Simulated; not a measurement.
Cu(IH)Ph (C9H9CuN2). Total charge 0; singlet. Geometry PBE-D4/def2-SVP; atoms count from 1.

```tsv
atom	x (Å)	y (Å)	z (Å)
Cu1	0.283	-0.328	-0.084
C2	1.496	-1.755	-0.411
N3	1.792	-2.381	-1.591
C4	2.732	-3.391	-1.450
C5	3.056	-3.416	-0.117
N6	2.296	-2.421	0.477
H7	1.349	-2.110	-2.469
H8	3.090	-3.999	-2.285
H9	3.753	-4.052	0.437
H10	2.309	-2.186	1.469
C11	-0.936	1.103	0.249
C12	-2.286	0.873	0.625
C13	-3.190	1.920	0.875
C14	-2.771	3.255	0.757
C15	-1.444	3.524	0.387
C16	-0.552	2.465	0.140
H17	-2.655	-0.162	0.729
H18	-4.230	1.694	1.165
H19	-3.475	4.080	0.952
H20	-1.101	4.568	0.291
H21	0.483	2.721	-0.148
```

The restricted singlet is unstable towards broken spin symmetry in Hartree–Fock (as tested in another run); at PBE0-D4/def2-TZVP this wasn't settled.

Question: Estimate the Mulliken populations from the PBE0/def2-TZVP orbitals of the program.

Answer: 
```json
{"atom": "Cu1", "charge (e)": "-0.52", "d electrons": "9.78"}
{"atom": "C2", "charge (e)": "0.24", "d electrons": "–"}
{"atom": "N3", "charge (e)": "-0.20", "d electrons": "–"}
{"atom": "C4", "charge (e)": "-0.09", "d electrons": "–"}
{"atom": "C5", "charge (e)": "-0.09", "d electrons": "–"}
{"atom": "N6", "charge (e)": "-0.20", "d electrons": "–"}
{"atom": "H7", "charge (e)": "0.26", "d electrons": "–"}
{"atom": "H8", "charge (e)": "0.17", "d electrons": "–"}
{"atom": "H9", "charge (e)": "0.17", "d electrons": "–"}
{"atom": "H10", "charge (e)": "0.27", "d electrons": "–"}
{"atom": "C11", "charge (e)": "0.29", "d electrons": "–"}
{"atom": "C12", "charge (e)": "-0.20", "d electrons": "–"}
{"atom": "C13", "charge (e)": "-0.13", "d electrons": "–"}
{"atom": "C14", "charge (e)": "-0.12", "d electrons": "–"}
{"atom": "C15", "charge (e)": "-0.13", "d electrons": "–"}
{"atom": "C16", "charge (e)": "-0.20", "d electrons": "–"}
{"atom": "H17", "charge (e)": "0.10", "d electrons": "–"}
{"atom": "H18", "charge (e)": "0.09", "d electrons": "–"}
{"atom": "H19", "charge (e)": "0.10", "d electrons": "–"}
{"atom": "H20", "charge (e)": "0.09", "d electrons": "–"}
{"atom": "H21", "charge (e)": "0.10", "d electrons": "–"}
```
Mulliken values depend strongly on the basis.

Question: And the Mayer bond orders between heavy atoms (over 0.3)?

Answer: Cu1–C2 0.68 (1.90 Å); Cu1–C11 0.79 (1.91 Å); C2–N3 1.29 (1.37 Å); C2–N6 1.29 (1.37 Å); N3–C4 1.15 (1.39 Å); C4–C5 1.70 (1.37 Å); C5–N6 1.15 (1.39 Å); C11–C12 1.30 (1.42 Å); C11–C16 1.30 (1.42 Å); C12–C13 1.39 (1.41 Å); C13–C14 1.42 (1.40 Å); C14–C15 1.42 (1.40 Å); C15–C16 1.39 (1.41 Å).
